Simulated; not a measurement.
Ionisation ladder of actinium, from Ac53+ to Ac62+. Each ion is in the ground configuration listed by NIST, and IE = E(next ion) - E(this ion). Method: Dirac Kohn-Sham, LDA (Slater exchange, Perdew-Wang correlation), spin-unpolarised, spherical densities, finite nucleus; open shells fill j = l - 1/2 first; Fermi nuclear charge, rms radius 5.6697 fm; computed with a radial shooting solver on a logarithmic mesh with Libxc functionals.

[
 {"species": "Ac53+", "configuration": "[Kr]", "E (hartree)": "-23640.4536", "IE, Delta-SCF (eV)": "3269.9", "-e(HOMO) (eV)": "3234.3", "HOMO": "4p3/2", "<r> HOMO (bohr)": "0.325", "IE, NIST (eV)": "3264", "kind": "theory", "error (eV)": "+5.9"},
 {"species": "Ac54+", "configuration": "[Ar] 3d10 4s2 4p5", "E (hartree)": "-23520.2887", "IE, Delta-SCF (eV)": "3341.2", "-e(HOMO) (eV)": "3305.5", "HOMO": "4p3/2", "<r> HOMO (bohr)": "0.324", "IE, NIST (eV)": "3334", "kind": "theory", "error (eV)": "+7.2"},
 {"species": "Ac55+", "configuration": "[Ar] 3d10 4s2 4p4", "E (hartree)": "-23397.5026", "IE, Delta-SCF (eV)": "3412.7", "-e(HOMO) (eV)": "3376.9", "HOMO": "4p3/2", "<r> HOMO (bohr)": "0.322", "IE, NIST (eV)": "3409", "kind": "theory", "error (eV)": "+3.7"},
 {"species": "Ac56+", "configuration": "[Ar] 3d10 4s2 4p3", "E (hartree)": "-23272.0868", "IE, Delta-SCF (eV)": "3484.4", "-e(HOMO) (eV)": "3448.6", "HOMO": "4p3/2", "<r> HOMO (bohr)": "0.321", "IE, NIST (eV)": "3479", "kind": "theory", "error (eV)": "+5.4"},
 {"species": "Ac57+", "configuration": "[Ar] 3d10 4s2 4p2", "E (hartree)": "-23144.0360", "IE, Delta-SCF (eV)": "3827.2", "-e(HOMO) (eV)": "3788.3", "HOMO": "4p1/2", "<r> HOMO (bohr)": "0.296", "IE, NIST (eV)": "3811", "kind": "theory", "error (eV)": "+16.2"},
 {"species": "Ac58+", "configuration": "[Ar] 3d10 4s2 4p1", "E (hartree)": "-23003.3881", "IE, Delta-SCF (eV)": "3905.0", "-e(HOMO) (eV)": "3866.1", "HOMO": "4p1/2", "<r> HOMO (bohr)": "0.295", "IE, NIST (eV)": "3893", "kind": "theory", "error (eV)": "+12.0"},
 {"species": "Ac59+", "configuration": "[Ar] 3d10 4s2", "E (hartree)": "-22859.8823", "IE, Delta-SCF (eV)": "4114.7", "-e(HOMO) (eV)": "4077.0", "HOMO": "4s1/2", "<r> HOMO (bohr)": "0.299", "IE, NIST (eV)": "4093", "kind": "theory", "error (eV)": "+21.7"},
 {"species": "Ac60+", "configuration": "[Ar] 3d10 4s1", "E (hartree)": "-22708.6701", "IE, Delta-SCF (eV)": "4188.9", "-e(HOMO) (eV)": "4152.2", "HOMO": "4s1/2", "<r> HOMO (bohr)": "0.298", "IE, NIST (eV)": "4175", "kind": "semi-emp.", "error (eV)": "+13.9"},
 {"species": "Ac61+", "configuration": "[Ar] 3d10", "E (hartree)": "-22554.7317", "IE, Delta-SCF (eV)": "6768.7", "-e(HOMO) (eV)": "6687.3", "HOMO": "3d5/2", "<r> HOMO (bohr)": "0.141", "IE, NIST (eV)": "6767", "kind": "theory", "error (eV)": "+1.7"},
 {"species": "Ac62+", "configuration": "[Ar] 3d9", "E (hartree)": "-22305.9853", "IE, Delta-SCF (eV)": "6932.7", "-e(HOMO) (eV)": "6850.5", "HOMO": "3d5/2", "<r> HOMO (bohr)": "0.140", "IE, NIST (eV)": "6923", "kind": "theory", "error (eV)": "+9.7"}
]

Reference values: NIST Atomic Spectra Database (exp. = measured, semi-emp. = semi-empirical, theory = theoretical value adopted there). The ionisation energy per charge of the ion left behind rises most, in proportion, at Ac61+ ([Ar] 3d10), from 68.670 to 109.17 eV. Spin polarisation and multiplet splitting are left out, so open shells lie too high by an amount that depends on their filling.

Beside tabulated values, note that spin-unpolarised runs miss the spin-polarisation part of the exchange energy of open shells.

Time and hardware: 11 timed runs behind this needed 0.05 to 2.5 s of wall time each (median 0.07 s), on one thread (processor not recorded).
